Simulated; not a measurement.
Born–Oppenheimer molecular dynamics of C2H8BNO (13 atoms, charge 0, multiplicity 1). It starts from a rough guess of a transition structure, not a stationary point.

These are results of UKS PBE0-D4/STO-3G, not measurements.

| Item | Value |
| --- | --- |
| ensemble | NVE (velocity Verlet) |
| time step | 0.5 fs |
| steps asked | 150 |
| starting velocities drawn for | 300 K |
| seed | 434378 |

First frame:

```xyz
13
Properties=species:S:1:pos:R:3
B 0.239 0.748 -0.962
N 0.674 -0.549 0.213
C -0.034 -1.810 0.100
O -1.005 1.212 -0.872
C -0.567 1.662 0.444
H 0.237 0.582 0.808
H 1.091 1.009 -1.715
H 1.677 -0.686 0.218
H 0.179 -2.444 0.965
H -1.103 -1.601 0.075
H 0.229 -2.360 -0.810
H -0.205 2.685 0.416
H -1.410 1.553 1.121
```

What does the run give?

The run went to its last step.

```yaml
steps_done: 150
time_covered: 75 fs
mean_temperature_over_the_second_half: 1512 K
spread_of_the_potential_energy_over_the_second_half: 36.8 meV per atom
mean_potential_energy_of_the_second_half_above_the_start: -132.6 meV per atom
```

The conserved energy stayed within 0.29 meV per atom of its start (net change -0.12 meV per atom), so the integration is sound. The system heated up, since it started high on the potential surface and ran downhill. A run of 0.075 ps of so small a system gives no equilibrium averages. The orbitals stay closed-shell, which can raise the energy where a bond breaks towards radicals; this wasn't checked here. Limits of this set-up: minimal basis.

What happens to the structure?

The step under study would form N2–H6, B1–C5 and break B1–N2, C5–H6. These pairs go: N2–H6 1.35 → 3.53 Å, B1–C5 1.86 → 2.68 Å, B1–N2 1.80 → 1.50 Å, C5–H6 1.40 → 1.13 Å. In the last frame they stand as before the step (other bonds may differ from the relaxed reactants and products). It ends as one piece, C2H8BNO. Pairs count as bonded within 1.25 times the sum of covalent radii (0.12 Å more for H–H). This is one draw of velocities; another would differ in detail.

How do temperature and energy run in time?


| time (fs) | T (K) | potential energy less start (eV) | conserved less start (meV/atom) |
| --- | --- | --- | --- |
| 0.0 | 300 | 0.000 | 0.00 |
| 6.0 | 543 | -0.346 | -0.06 |
| 12.0 | 1222 | -1.314 | -0.18 |
| 18.0 | 1602 | -1.852 | -0.05 |
| 24.0 | 1901 | -2.278 | -0.07 |
| 30.0 | 2104 | -2.567 | -0.16 |
| 36.0 | 1677 | -1.958 | -0.01 |
| 42.0 | 1470 | -1.666 | -0.17 |
| 48.0 | 1387 | -1.548 | -0.18 |
| 54.0 | 1105 | -1.144 | 0.03 |
| 60.0 | 1158 | -1.219 | 0.02 |
| 66.0 | 1741 | -2.050 | -0.11 |
| 72.0 | 2125 | -2.598 | -0.17 |

Time of the run: 7.2 min on 1 thread of Arm Neoverse V2, with other jobs on the host, peak memory 0.13 GiB.
